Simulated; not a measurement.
CH3BO, charge -1, doublet, at a GFN2-xTB geometry (a state made from the parent by changing its charge; the spin is typed, not shown lowest) (a gas-phase anion, which may not be bound at this level); R2SCAN/pcseg-2.

The input:
Input:
```yaml
crystal:
  periodic: [false, false, false]
  atoms:
    - {symbol: B, position_ang: [-1.23168269, -0.14355173, -0.44830487]}
    - {symbol: H, position_ang: [-1.75682116, -0.54712582, 0.58014082]}
    - {symbol: H, position_ang: [-1.61456931, 0.98335581, -0.71417730]}
    - {symbol: H, position_ang: [-1.47745118, -0.89102625, -1.38148987]}
    - {symbol: O, position_ang: [1.10898769, 0.14207530, 0.67742759]}
    - {symbol: C, position_ang: [0.35589228, 0.00599207, -0.27706167]}
basis:
  gaussian:
    orbitals: pcseg-2
hamiltonian:
  xc: r2scan
total_charge: -1
magnetization: {spin_polarized: true, initial_magnetization: 1}
```

The log (banner, timings and long lists left out):

```
Functional definition: r2SCAN
648 factors; their error is unknown
mean field evaluation 1: about -3803.3285 eV, gradient 2.8e1 eV
mean field evaluation 2: about -3792.4837 eV, gradient 5.7e1 eV
mean field evaluation 4: about -3808.0072 eV, gradient 4.2e0 eV
mean field evaluation 8: about -3808.0404 eV, gradient 3.4e-1 eV
mean field evaluation 16: about -3808.0407 eV, gradient 4.4e-4 eV
mean field -3808.04068299 eV, -139.9429139174 hartree, gradient 5.2e-5 eV, S^2 0.753977; 0 other end points of the search recorded, 0 dependent functions left out
reference -3808.04069863 eV, -139.9429144918 hartree; 12, 11 occupied and 120, 121 virtual orbitals, 648 factors
Total energy: -3808.04069863 eV, -139.9429144918 hartree
```
